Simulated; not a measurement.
W(C5H4Me)2H2 (C₁₂H₁₆W) was relaxed with PBE-D4 (def2-SVP) in these states: neutral singlet, neutral triplet. The geometries follow in no particular order.

In the def2 sets W takes a core potential; there is no spin–orbit coupling.

A:

```xyz
29

W    -0.274   -0.106    0.089
C    -1.912    0.166   -1.624
C    -1.774    0.949   -2.896
C    -1.672   -1.247   -1.457
C    -2.075   -1.629   -0.138
C    -2.532   -0.443    0.533
C    -2.447    0.656   -0.385
H    -1.532    2.009   -2.690
H    -2.728    0.921   -3.467
H    -0.978    0.535   -3.543
H    -1.281   -1.916   -2.235
H    -2.045   -2.641    0.284
H    -2.905   -0.387    1.564
H    -2.749    1.692   -0.186
C     2.378    0.263    1.254
C     3.353    1.351    0.951
C     1.496    0.195    2.340
C     0.604   -0.926    2.158
C     1.032   -1.659    0.988
C     2.013   -0.817    0.348
H     2.928    2.051    0.196
H     4.300    0.952    0.529
H     3.596    1.942    1.855
H     1.420    0.937    3.147
H    -0.116   -1.291    2.904
H     0.789   -2.700    0.735
H     2.575   -1.082   -0.557
H     0.500    0.673   -1.232
H     0.037    1.553    0.535
```

B:

| atom | x (Å) | y (Å) | z (Å) |
| --- | --- | --- | --- |
| W1 | 0.362 | 0.232 | 0.099 |
| C2 | -1.009 | -0.100 | 2.024 |
| C3 | -2.502 | -0.210 | 2.104 |
| C4 | -0.088 | -1.190 | 1.838 |
| C5 | 1.255 | -0.655 | 1.945 |
| C6 | 1.161 | 0.773 | 2.165 |
| C7 | -0.241 | 1.091 | 2.212 |
| H8 | -2.995 | 0.719 | 1.758 |
| H9 | -2.814 | -0.393 | 3.155 |
| H10 | -2.879 | -1.048 | 1.486 |
| H11 | -0.368 | -2.244 | 1.727 |
| H12 | 2.180 | -1.242 | 1.926 |
| H13 | 1.986 | 1.470 | 2.348 |
| H14 | -0.664 | 2.091 | 2.362 |
| C15 | 0.181 | -0.127 | -2.253 |
| C16 | -1.056 | -0.249 | -3.091 |
| C17 | 0.933 | 1.067 | -2.030 |
| C18 | 2.111 | 0.760 | -1.263 |
| C19 | 2.080 | -0.666 | -1.010 |
| C20 | 0.875 | -1.209 | -1.605 |
| H21 | -1.706 | -1.071 | -2.735 |
| H22 | -0.781 | -0.462 | -4.147 |
| H23 | -1.648 | 0.687 | -3.076 |
| H24 | 0.646 | 2.063 | -2.385 |
| H25 | 2.911 | 1.461 | -1.004 |
| H26 | 2.864 | -1.246 | -0.510 |
| H27 | 0.580 | -2.264 | -1.644 |
| H28 | -1.283 | 0.083 | -0.357 |
| H29 | -0.092 | 1.880 | -0.037 |

Task: Judge from the bond lengths which geometry belongs to which state (an estimate).

Result: A is the neutral triplet (W1–C15 2.920 Å, W1–C17 2.880 Å, W1–C5 2.369 Å); B is the neutral singlet (W1–C15 2.387 Å, W1–C17 2.357 Å, W1–C5 2.234 Å).

Timing: of two timed runs behind this (PBE-D4/def2-SVP relaxation; inputs of 29 atoms), the shorter took 49 s of wall time and the longer 1.7 min, on one NVIDIA H100 GPU, with 2 threads of AMD EPYC 7R13. Launch command: `dft run in.yaml --threads 2 --pin off --events-out ev --progress --plain --max-ram 32768MiB --backend cuda --devices 0, --max-vram 18GiB`. The hosts and some GPUs were shared, and the program was a development build.
